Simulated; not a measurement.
Reaction (formal exchange of groups at the Al–C bond): `[CH3][Al]([C]#N)[C]#N` + `C/C=C/C#N` → `[CH3][Al]([CH3])[C]#N` + `N#C/C=C/C#N`

Gas-phase electronic energies from the program, PBE0-D4/def2-TZVP geometries. CBS: MP2 limit from def2 TZ/QZ plus the TZ coupled-cluster correction, frozen cores. This one scheme is used for every species. Double bonds are as drawn, so ΔE can hold a change between cis and trans. DFT in def2-TZVPP.

CCSD(T)/CBS gives +12.9 kcal/mol.

Task: Another level gave +10.6 kcal/mol. Which?
A. B97M-V/def2-TZVPP
B. BLYP-D4/def2-TZVPP
C. LDA (SPW92)/def2-TZVPP
D. B2PLYP/def2-TZVPP

Result: A. B97M-V 10.6, B2PLYP 11.8, LDA (SPW92) 7.2, BLYP-D4 9.7 kcal/mol.

Largest T1 diagnostic among the species: 0.014.

In def2-TZVPP, CCSD(T) changes the Hartree–Fock value by −3.6 kcal/mol (the triples alone add −0.7 kcal/mol) and MP2 changes it by −4.2 kcal/mol. From PBE to PBE0 (25 % exact exchange), in def2-TZVPP and without D4, ΔE moves by +1.7 kcal/mol.

CCSD(T)/CBS has its own doubt, a few kJ/mol and more with outer-core shells, so smaller differences from it don't rank the levels.

Wall times of runs on species here (8 to 11 atoms): BLYP-D4/def2-TZVPP single point (4 runs), 1.1 to 2.1 s each; PBE0-D4/def2-TZVP vibrational analysis (4 runs), 69 s to 2.2 min each. They ran on 4 threads of Arm Neoverse V1 or Intel Xeon Platinum 8488C. The hosts were shared, and the program was a development build.
